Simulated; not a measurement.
Values are calculated unless marked as measured or tabulated.
Question: These are the eigenvalues of the occupied orbitals of an atom or ion with whole-number occupations (hartree). Code: a radial shooting solver on a logarithmic mesh with Libxc functionals. Model: Dirac Kohn-Sham, SOGGA, spin-unpolarised, spherical densities, point nucleus.

orbital  eigenvalue
1s1/2     -4629.687
2s1/2     -895.5480
2p1/2     -865.0751
2p3/2     -699.7914
3s1/2     -246.5767
3p1/2     -232.8012
3p3/2     -194.3157
3d3/2     -172.9255
3d5/2     -165.2565
4s1/2     -81.53358
4p1/2     -75.27152
4p3/2     -64.94504
4d3/2     -55.09748
4d5/2     -53.20239
4f5/2     -40.25547
4f7/2     -39.73804
5s1/2     -35.28900
5p1/2     -32.66120
5p3/2     -29.63777
5d3/2     -25.59496

Which element is it, and in what charge state? The configuration may be excited. Open shells, if any, fill j = l - 1/2 first.

Answer: Z = 95, americium, charge +26: Am26+ in [Xe] 4f14 5d1. The list shows which subshells hold electrons but not how many an open one holds; the 1s level, -4629.7 hartree, gives Z - s = 96.2 by -(Z - s)^2/2, which with screening and relativity narrows Z to a few neighbours, and the depths of the outer levels then fix element, charge and occupations together.

Time and hardware: the run behind this took 0.13 s of wall time on one thread (processor not recorded).
